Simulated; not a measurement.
All-electron atom: Lu2+ in [Xe] 4f14 6p(1/2: 1, 3/2: 0) (not the ground configuration). Calculated with a radial shooting solver on a logarithmic mesh with Libxc functionals: Dirac Kohn-Sham, PBE, spin-unpolarised, spherical densities, finite nucleus; Fermi nuclear charge, rms radius 5.37 fm.

Radial electron density D(r) = 4 pi r^2 rho(r):

```
   r/bohr * D(r) (the largest magnitude, 128, reaches the edge; | marks zero)
0.0007045 | *
0.0008201 | *
0.0009624 |  *
  0.00112 |  *
 0.001304 |   *
 0.001531 |    *
 0.001782 |      *
 0.002074 |       *
 0.002434 |         *
 0.002834 |            *
 0.003299 |               *
 0.003872 |                  *
 0.004507 |                     *
 0.005289 |                         *
 0.006158 |                             *
 0.007168 |                                 *
 0.008412 |                                     *
 0.009793 |                                       *
   0.0114 |                                         *
  0.01338 |                                          *
  0.01558 |                                         *
  0.01813 |                                        *
  0.02128 |                                      *
  0.02477 |                                     *
  0.02884 |                                     *
  0.03384 |                                        *
   0.0394 |                                            *
  0.04586 |                                                  *
  0.05382 |                                                     *
  0.06266 |                                                      *
  0.07294 |                                                   *
   0.0856 |                                              *
  0.09965 |                                          *
   0.1169 |                                          *
   0.1361 |                                              *
   0.1585 |                                                 *
    0.186 |                                               *
   0.2165 |                                        *
   0.2521 |                              *
   0.2958 |                        *
   0.3444 |                        *
   0.4009 |                           *
   0.4704 |                            *
   0.5477 |                        *
   0.6376 |                  *
   0.7482 |            *
    0.871 |        *
    1.014 |      *
     1.19 |     *
    1.385 |   *
    1.613 |  *
    1.893 |*
    2.203 |*
    2.586 *
     3.01 *
    3.504 *
    4.112 *
    4.787 *
    5.573 *
     6.54 *
    7.613 *
    8.863 *
```

D(r) has 4 maxima, at r = 0.0133, 0.0592, 0.165, 0.445 bohr, and minima at 0.0258, 0.108, 0.315 bohr, inside which lie 2.02, 11.16, 29.77 electrons.

Cost: the run behind this took 0.4 s (wall time) on one thread (processor not recorded).
